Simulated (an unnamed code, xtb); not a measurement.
# Relative energy of two isomers of C4H5BF2O2

We compare X, `CC(=O)O/C=C\B(F)F`, a singlet, with Y, `O=C(O)C1(B(F)F)CC1`, a singlet. Both are isolated molecules in the gas phase, relaxed with B3LYP-D3(BJ)/def2-SVP; the shapes shown needn't be the lowest conformers.

X (Å):

```csv
atom,x (Å),y (Å),z (Å)
C,-2.0116,1.5298,-0.7172
C,-1.1821,0.6224,0.1429
C,1.0735,0.0122,0.4820
C,2.3864,0.1013,0.2061
B,3.0298,1.0125,-0.8586
F,4.3466,1.0075,-1.0326
F,2.3384,1.8293,-1.6399
O,-1.5716,-0.1217,0.9980
O,0.1510,0.7553,-0.1873
H,-1.6812,2.5714,-0.5843
H,-1.8582,1.2768,-1.7775
H,-3.0695,1.4274,-0.4499
H,0.6442,-0.6445,1.2446
H,3.0340,-0.5431,0.8075
```

Y (Å):

```xyz
14

C     0.4263   -0.8933    0.6497
C    -0.2254    0.1556   -0.1952
C    -1.4234    0.8476    0.4987
C    -0.1479    1.5750    0.4171
B    -0.2873    0.0936   -1.7438
F     0.2206   -0.8664   -2.4907
F    -0.8978    1.0820   -2.3933
O     0.4867   -0.8567    1.8575
O     0.9503   -1.9032   -0.0649
H     1.3429   -2.5200    0.5767
H    -2.2500    1.1492   -0.1482
H    -1.6998    0.4127    1.4615
H    -0.0522    2.4027   -0.2890
H     0.4578    1.6431    1.3232
```

**Question.** Which of the two would you expect CCSD(T)/def2-SVP + ΔMP2/def2-TZVPP electronic energies to favour?

**Answer.** Structure Y; the calculation gives E(Y) − E(X) = −2.7 kcal/mol.

How the difference moves with the method:

```csv
level,geometry,E(Y) − E(X) (kcal/mol),departure from the last row (kcal/mol),"job, with rough time for the two"
GFN2-xTB,GFN2-xTB,−2.9,−0.2,optimisation
HF/STO-3G,GFN2-xTB,+3.6,+6.3,"single point, 0.46 s"
r2SCAN-D4/def2-SVP,GFN2-xTB,−3.4,−0.7,"single point, 4.4 s"
B3LYP-D3(BJ)/def2-SVP,B3LYP-D3(BJ)/def2-SVP,+0.3,+3.0,"optimisation, 2.8 min"
HF/def2-SVP,B3LYP-D3(BJ)/def2-SVP,+1.1,+3.7,part of the CCSD(T) run
MP2/def2-SVP,B3LYP-D3(BJ)/def2-SVP,−7.8,−5.1,part of the CCSD(T) run
CCSD(T)/def2-SVP,B3LYP-D3(BJ)/def2-SVP,−3.7,−1.0,single point
CCSD(T)/def2-SVP + ΔMP2/def2-TZVPP,B3LYP-D3(BJ)/def2-SVP,−2.7,,"single point, 2.4 min"
```

As drawn, Y has 3 C–C, 1 O–H in place of 1 C–O, 1 C=C, 1 C–H. Structure X has no ring, Y a 3-membered ring.

HF/STO-3G, HF/def2-SVP put the two in the other order. B3LYP-D3(BJ)/def2-SVP finds them nearly level. The largest departure from CCSD(T)/def2-SVP + ΔMP2/def2-TZVPP is that of HF/STO-3G, 6.3 kcal/mol. A small imaginary or near-zero mode remains, so no thermal terms are given. The last row adds to CCSD(T) the change of the MP2 difference between the two basis sets, here +1.0 kcal/mol.

The correlated steps freeze 9 core orbitals. Codes used: unnamed code, xtb 6.7.1; the last row on 4 threads of Arm Neoverse V1 on a shared host.
